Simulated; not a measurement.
Fm3+, configuration [Xe] 4f14 5d10 5f11 6s1.5 6p6 7p0.5 (fractional occupations, a model configuration). Calculated with a radial shooting solver on a logarithmic mesh with Libxc functionals: Dirac Kohn-Sham, BP86, spin-unpolarised, spherical densities, finite nucleus; open shells are shared between the two j in proportion to 2j + 1; Fermi nuclear charge, rms radius 5.89 fm (estimated from 0.836 A^(1/3) + 0.57 fm).

Unscreened Slater integrals over Kohn-Sham orbitals (hartree). Large and small components are both included. Empty in this configuration: 6d3/2.

\begin{tabular}{lr}
integral & value \\ \hline
F0(7p3/2,7p3/2) & 0.23777 \\
F2(7p3/2,7p3/2) & 0.13246 \\
F0(7p3/2,7p1/2) & 0.25129 \\
G2(7p3/2,7p1/2) & 0.12915 \\
F0(7p3/2,5f7/2) & 0.30604 \\
F2(7p3/2,5f7/2) & 0.056684 \\
G2(7p3/2,5f7/2) & 0.015388 \\
G4(7p3/2,5f7/2) & 0.013911 \\
F0(7p3/2,5f5/2) & 0.30668 \\
F2(7p3/2,5f5/2) & 0.055189 \\
G2(7p3/2,5f5/2) & 0.014900 \\
G4(7p3/2,5f5/2) & 0.013458 \\
F0(7p3/2,6d3/2) & 0.28086 \\
F2(7p3/2,6d3/2) & 0.10850 \\
G1(7p3/2,6d3/2) & 0.050251 \\
G3(7p3/2,6d3/2) & 0.042518 \\
F0(7p1/2,7p1/2) & 0.26931 \\
F0(7p1/2,5f7/2) & 0.34279 \\
G4(7p1/2,5f7/2) & 0.017495 \\
F0(7p1/2,5f5/2) & 0.34360 \\
G2(7p1/2,5f5/2) & 0.018596 \\
F0(7p1/2,6d3/2) & 0.31069 \\
G1(7p1/2,6d3/2) & 0.093699 \\
F0(5f7/2,5f7/2) & 0.85436 \\
F2(5f7/2,5f7/2) & 0.42419 \\
F4(5f7/2,5f7/2) & 0.27712 \\
F6(5f7/2,5f7/2) & 0.20356 \\
F0(5f7/2,5f5/2) & 0.86596 \\
F2(5f7/2,5f5/2) & 0.43016 \\
F4(5f7/2,5f5/2) & 0.28119 \\
G2(5f7/2,5f5/2) & 0.42943 \\
G4(5f7/2,5f5/2) & 0.28079 \\
G6(5f7/2,5f5/2) & 0.20634 \\
F0(5f7/2,6d3/2) & 0.50573 \\
F2(5f7/2,6d3/2) & 0.16848 \\
G3(5f7/2,6d3/2) & 0.070680 \\
G5(5f7/2,6d3/2) & 0.053752 \\
F0(5f5/2,5f5/2) & 0.87804 \\
F2(5f5/2,5f5/2) & 0.43674 \\
F4(5f5/2,5f5/2) & 0.28575 \\
F0(5f5/2,6d3/2) & 0.50776 \\
F2(5f5/2,6d3/2) & 0.16464 \\
G1(5f5/2,6d3/2) & 0.084760 \\
G3(5f5/2,6d3/2) & 0.066186 \\
F0(6d3/2,6d3/2) & 0.41286 \\
F2(6d3/2,6d3/2) & 0.22201 \\
\end{tabular}

The calculation behind this took 0.24 s on one thread (processor not recorded).
